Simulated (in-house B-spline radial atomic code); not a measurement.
PBE0 excitations of the dubnium ion Db⁵⁺

Method: PBE0. Computed with an all-electron radial atomic-structure program (B-spline basis): linear response of the closed shell [Rn] 5f14 with the functional's adiabatic kernel; scalar-relativistic (spin-free one-electron X2C), finite nucleus, no spin-orbit coupling, no double excitations, S, P, D and F terms only; shells from n = 4 respond. Only terms of natural parity with L up to 3 were computed.

Spin-orbit coupling is strong here, so these LS terms don't match observed levels.

Command:
```bash
python run_td.py task.json out
```
Settings (radii: box in bohr, nucleus in fm):
```
Z                        105
electrons                100
configuration            [Rn] 5f14
hamiltonian              x2c
method                   pbe0
box_radius               16.35
rms_radius               5.95995
intervals                69
```

Cost of the run: 4.8 s on 1 thread of AMD EPYC 9R45 96-Core Processor (Zen 5), on a shared host.

The lowest states, in the order of their Tamm-Dancoff energies; the method's threshold (minus the highest occupied level) is 79.52 eV. Labels give the largest channel, * marks a mixed state, and oscillator strengths are full-response dipole values. Semilocal kernels can invert the small singlet-triplet splittings of Rydberg terms. Energies in eV:

```csv
state,full response,Tamm-Dancoff,oscillator strength
5f → 6d 3P,26.567,26.635,-
5f → 6d 3F,?,?,-
5f → 6d 1F,28.066,28.076,-
5f → 6d 1P,29.282,29.535,0.317
5f → 7s 3F,30.20,30.21,-
5f → 7s 1F,30.42,30.42,-
6p → 6d 3P,38.70,38.78,-
6p → 6d 3F,39.27,39.35,-
6p → 6d 1F,41.07,41.10,-
5f → 7p 3D,41.97,41.98,-
5f → 7p 1D,?,?,-
6p → 7s 3P,42.65,42.65,-
6p → 7s 1P,43.05,43.11,0.0826
6p → 6d 1P,46.04,47.07,5.59
5f → 6f 3S,53.03,53.04,-
5f → 6f 3D,53.56,53.56,-
5f → 6f 1D,53.91,53.93,-
5f → 7d 3P,53.99,54.00,-
5f → 8s 3F,54.02,54.02,-
6p → 7p 3S,54.02,54.03,-
5f → 8s 1F,54.08,54.09,-
5f → 7d 3F,54.18,54.18,-
```

(1) Where does 5f → 7p 1D lie?

(2) Where does 5f → 6d 3F lie?

(3) How large is the singlet-triplet splitting of 5f → 6d (F terms) in Tamm-Dancoff?

(4) What polarisabilities and dispersion coefficient does the method give?

## Answers

(1) At 42.36 eV in full response, 42.38 eV in Tamm-Dancoff.

(2) At 27.320 eV in full response, 27.355 eV in Tamm-Dancoff.

(3) 0.72 eV, from the unrounded values.

(4) Dipole 3.561 bohr³, quadrupole 5.057 bohr⁵, C6 21.18 hartree·bohr⁶ for two such species.
